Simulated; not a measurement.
The same redistribution along the group B, Al, Ga, In.

Computed with an electronic-structure code on PBE0-D4/def2-TZVP structures; ΔE is electronic, products minus reactants. CCSD(T)/CBS is the MP2 limit (def2-TZVPP, def2-QZVPP) plus CCSD(T) − MP2 in def2-TZVPP, frozen cores. This one scheme is used for every species. Functionals use def2-TZVPP. B3LYP here is the variant with VWN-RPA as its local correlation; programs differ in this. Elements past krypton have def2 core potentials. For Ga, In outer-core shells are correlated without core-valence functions, which leaves a few kJ/mol of doubt a bond. Scalar relativity is left out up to krypton. Each species was taken in one conformer, which may not be the lowest.

| reaction | PBE0-D4 (eV) | B2PLYP (eV) | B3LYP-D4 (eV) | MP2/CBS(def2) (eV) |
| --- | --- | --- | --- | --- |
| `CCB(Cl)Cl` + `O=C=N[SiH3]` → `O=C=NB(Cl)Cl` + `CC[SiH3]` | 0.03 | 0.08 | 0.05 | 0.13 |
| `C[CH2][Al]([Cl])[Cl]` + `O=C=N[SiH3]` → `O=C=[N][Al]([Cl])[Cl]` + `CC[SiH3]` | -0.46 | -0.46 | -0.45 | -0.46 |
| `C[CH2][Ga]([Cl])[Cl]` + `O=C=N[SiH3]` → `O=C=[N][Ga]([Cl])[Cl]` + `CC[SiH3]` | 0.24 | 0.26 | 0.29 | 0.31 |
| `C[CH2][In]([Cl])[Cl]` + `O=C=N[SiH3]` → `O=C=[N][In]([Cl])[Cl]` + `CC[SiH3]` | 0.39 | 0.42 | 0.45 | 0.43 |

Q: Give the CCSD(T)/CBS values in the same order. (An estimate is asked.)

A: the program gave: 0.12, -0.47, 0.27, 0.37 eV.

Largest T1 diagnostic: 0.016, for `O=C=N[SiH3]`.

Wall times of runs on species here (6 to 11 atoms): PBE0-D4/def2-TZVPP single point (10 runs), 1.6 to 12 s each on 2 to 4 threads; PBE0-D4/def2-TZVP vibrational analysis (10 runs), 55 s to 3.9 min each on 2 to 4 threads, plus one NVIDIA H100 GPU for one of the runs. They ran on various AMD EPYC, Arm Neoverse and Intel Xeon processors (where recorded). Some hosts and some GPUs were shared with other jobs. The program was a development build.
